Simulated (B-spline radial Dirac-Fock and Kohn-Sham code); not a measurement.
**Relativistic shifts of the levels of Po⁴⁺**

System: Po⁴⁺, configuration [Xe] 4f14 5d10 6s2.

Both columns are ΔSCF binding energies of the configuration average from a radial B-spline solver: non-relativistic Hartree-Fock with a point nucleus, and Dirac-Fock with a finite nucleus and the Coulomb interaction alone, averaged over the two j levels with weights 2j+1.

```
shell  Hartree-Fock (eV)  Dirac-Fock (eV)  shift (eV)  shift (%)
   1s            83658.2          93682.8   +10024.62     +11.98
   2s            14338.5          17056.1    +2717.61     +18.95
   2p            13799.3          14722.1     +922.85      +6.69
   3s             3540.7           4227.2     +686.50     +19.39
   3p             3282.9           3543.2     +260.30      +7.93
   3d             2807.0           2782.0      -25.02      -0.89
   4s              872.5           1049.6     +177.11     +20.30
   4p              757.0            819.8      +62.78      +8.29
   4d              544.8            535.4       -9.42      -1.73
   4f              253.9            230.5      -23.33      -9.19
   5s              199.0            234.5      +35.45     +17.81
   5p              156.6            166.1       +9.42      +6.01
   5d              85.15            81.22       -3.93      -4.62
   6s              50.62            56.71       +6.09     +12.03
```

Relativity binds 1s, 2s, 2p, 3s, 3p, 4s, 4p, 5s, 5p, 6s more strongly, among those listed most of all 4s in relative terms, and 3d, 4d, 4f, 5d more weakly, because the contracted s and p shells screen the nucleus better.

Values without a named source are computed, but for edge energies of neutral atoms, which are taken from tables.
